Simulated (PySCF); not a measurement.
# [Dy(CN)2]+ at several levels of theory

Computed with PySCF 2.14.0 (density fitting, no spin-orbit coupling) at the geometry relaxed with PBE0:

```xyz
5
[Dy(CN)2]+ (singlet in the valence; each metal's 4f electrons, 9 of them, lie in its core potential, out of spins and levels)
Dy    0.0000    0.0000   -0.5770
C     1.8492    0.0000    0.7011
N     2.8503    0.0000    1.3032
C    -1.8492    0.0000    0.7011
N    -2.8503    0.0000    1.3032
```

```json
{"level": "PBE0", "basis": "Dy lcecp-1-SVP with ECP55, C def2-SVP, N def2-SVP", "state": "singlet", "HOMO (eV)": "-14.20", "gap (eV)": "5.49", "charge on Dy1 (e)": "1.58", "population of f-type functions on Dy1 (polarisation alone where 4f lies in the core)": "0.03", "dipole about the centre of mass (D)": "8.04", "largest force component (eV/Å)": "0.02"}
{"level": "TPSS", "basis": "the same", "state": "singlet", "HOMO (eV)": "-12.67", "gap (eV)": "3.46", "charge on Dy1 (e)": "1.54", "population of f-type functions on Dy1 (polarisation alone where 4f lies in the core)": "0.03", "dipole about the centre of mass (D)": "7.65", "largest force component (eV/Å)": "1.16"}
{"level": "PBE0", "basis": "Dy lcecp-1-TZVP with ECP55, C def2-TZVP, N def2-TZVP", "state": "singlet", "HOMO (eV)": "-14.17", "gap (eV)": "5.47", "charge on Dy1 (e)": "1.86", "population of f-type functions on Dy1 (polarisation alone where 4f lies in the core)": "0.02", "dipole about the centre of mass (D)": "8.15", "largest force component (eV/Å)": "0.79"}
```

In the lcecp rows the 4f levels are missing from HOMO and gap, and the state counts the valence alone.

Charges are Mulliken's, which hang on the basis. The relaxation used the grid (50, 194), these runs (75, 302) or, all-electron (x2c bases, spin-free X2C Hamiltonian), (99, 590).

Question: What does revPBE with Dy lcecp-1-SVP with ECP55, C def2-SVP, N def2-SVP give here?

Answer: state singlet, HOMO (eV) -12.49, gap (eV) 3.14, charge on Dy1 (e) 1.45, population of f-type functions on Dy1 (polarisation alone where 4f lies in the core) 0.03, dipole about the centre of mass (D) 7.40, largest force component (eV/Å) 1.70. Time: 3.1 s on 2 threads of AMD EPYC 9R45 96-Core Processor (Zen 5), with other jobs on the host, from an already converged density.

In the first row's basis the gap widens with exact exchange: 3.1 to 3.5 eV for revPBE, TPSS (none); 5.5 eV for PBE0 (a fixed share).

An lcecp potential fixes the number of 4f electrons, so in runs with it no electron can move into or out of that shell.
